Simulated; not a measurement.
Q: Name a neutral molecule of C, F, Ga, N, O and H with HOMO–LUMO gap (ωB97M-V/def2-TZVPP) between 11.10 and 11.40 eV and LUMO energy (PBE/def2-TZVPP) between -1.80 and -1.50 eV (PBE0-D4/def2-TZVP geometry).

A: `C[O][Ga]([NH2])[F]` (11.22 eV, -1.62 eV). Other molecules can fit too; these were computed, each in one conformer that needn't be the lowest.

Wall time of a run on this molecule: PBE0-D4/def2-TZVP relaxation, 27 s. It ran on one NVIDIA H100 GPU, with 2 threads of AMD EPYC 7R13. Shared host and GPU; development build.
